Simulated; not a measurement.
Reactions of H$_{4}$O$_{2}$Sn, SMILES `[OH][SnH2][OH]`.

Isolated molecules relaxed with PBE0-D4/def2-TZVP; ΔE leaves out vibrations. CCSD(T)/CBS is the MP2 limit (def2-TZVPP, def2-QZVPP) plus CCSD(T) − MP2 in def2-TZVPP, frozen cores. This one scheme is used for every species, atoms too. Functionals use def2-TZVPP. No spin–orbit coupling; open shells (•) take unrestricted orbitals. Spin–orbit coupling would lower the free atoms: a little for O; strongly for Sn. def2 core potentials past Kr. For Sn outer-core shells are correlated without core-valence functions, so the limit isn't a true one: a few kJ/mol of doubt a bond, and 10 to 20 or more in all where bonds break to atoms. One conformer a species, not always the lowest.

```
                                                   reaction  B2PLYP (kJ/mol)  PBE-D4 (kJ/mol)  ωB97M-V (kJ/mol)
                       `[OH][SnH2][OH]` → 4 H• + 2 O• + Sn•             2085             2136              2116
`[OH][SnH2][OH]` + `N[SiH3]` → `[OH][SnH2][NH][SiH3]` + H₂O               17               15                13
             `[OH][SnH2][OH]` + H–F → `[OH][SnH2][F]` + H₂O              -38              -38               -39
           `[OH][SnH2][OH]` + NH₃ → `[NH2][SnH2][OH]` + H₂O               37               35                35
            `[OH][SnH2][OH]` + H₂S → `[OH][SnH2][SH]` + H₂O              -35              -43               -38
     `[OH][SnH2][OH]` + `[SiH3]`• → `[OH][SnH][OH]`• + SiH₄              -84              -87               -86
        `[OH][SnH2][OH]` + CH₃NH₂ → `C[NH][SnH2][OH]` + H₂O               33               29                30
          `[OH][SnH2][OH]` + CH₃OH → `C[O][SnH2][OH]` + H₂O               11               10                10
                 `[OH][SnH2][OH]` → `[OH]`• + `[OH][SnH2]`•              394              397               399
                 `[OH][SnH2][OH]` + H₂ → `[OH][SnH3]` + H₂O               13               13                10
```

(1) Give the CCSD(T)/CBS values in the same order. (Best estimate.)

Largest T1 diagnostic: 0.018, for `[OH][SnH][OH]`•.

Answers

(1) The program gave: 2153, 6, -35, 32, -41, -75, 25, 5, 419, 14 kJ/mol.

Wall-clock times of runs on species here (2 to 11 atoms): PBE0-D4/def2-TZVPP single point (21 runs), 0.05 to 3.1 s each on 2 to 4 threads; wB97M-V/def2-TZVPP single point (21 runs), 0.15 to 12 s each on 2 to 4 threads; PBE0-D4/def2-TZVP relaxation (21 runs), 0.15 to 57 s each on 2 to 4 threads, plus one NVIDIA H100 GPU for one of the runs; PBE0-D4/def2-TZVP vibrational analysis (18 runs), 0.15 to 93 s each on 2 to 4 threads. They ran on various AMD EPYC and Arm Neoverse processors (where recorded). Some hosts and some GPUs were shared with other jobs. The program was a development build.
